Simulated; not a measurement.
Trial structure: C3H10Ge (intended: SMILES C[CH](C)[GeH3]), positions of C1 and Ge4 exchanged.

```xyz
14

C      1.6706    -0.2074     0.2977
C     -0.2445     0.1705     0.3861
C     -1.0391    -1.1107     0.1369
Ge    -0.6089     1.2494    -0.6328
H     -1.6920     1.4873    -0.5670
H     -0.3765     0.9080    -1.6644
H     -0.0357     2.1775    -0.4236
H     -0.4765     0.5454     1.4062
H     -2.1283    -0.9063     0.2136
H     -0.8187    -1.5177    -0.8733
H     -0.7744    -1.8751     0.8981
H      2.0329    -1.2800     1.3562
H      2.4653     1.0924     0.5825
H      2.0257    -0.7333    -1.1164
```
Charge 0, spin multiplicity 1.

Calculation: PBE0/def2-TZVP, restricted.

After 9 energy evaluations the energy has fallen by 442.7 kcal/mol and it is the intended molecule with like atoms exchanged. Against the start: Newly counted as bonds: C1–C2 (1.95 → 1.52 Å), C1–H12 (1.55 → 1.10 Å), C1–H13 (1.55 → 1.09 Å), C1–H14 (1.55 → 1.09 Å). The end point (Cs): minimum.

Final geometry:
```xyz
14

C      1.4654    -0.2767     0.3569
C     -0.0270     0.0053     0.4717
C     -0.8577    -1.2493     0.2355
Ge    -0.5669     1.4490    -0.7564
H     -2.0685     1.7611    -0.6048
H     -0.3017     1.0167    -2.2129
H      0.2353     2.7341    -0.4741
H     -0.2378     0.3830     1.4787
H     -1.9278    -1.0637     0.3567
H     -0.7020    -1.6443    -0.7733
H     -0.5766    -2.0399     0.9398
H      1.7689    -1.0571     1.0632
H      2.0695     0.6101     0.5646
H      1.7268    -0.6284    -0.6460
```

The multiplicity was held at 1; other spin states were not compared, and one may lie lower. Bonds are judged by distance (1.2 times the sum of covalent radii, 1.32 for bridging hydrogen, 1.5 where pieces are held stiffly; atoms across a flat four-ring of two O, N, S or halogen bridges, and doubly bridged s-block atoms, are not joined).

The first relaxation and Hessian took roughly 7 core-minutes.
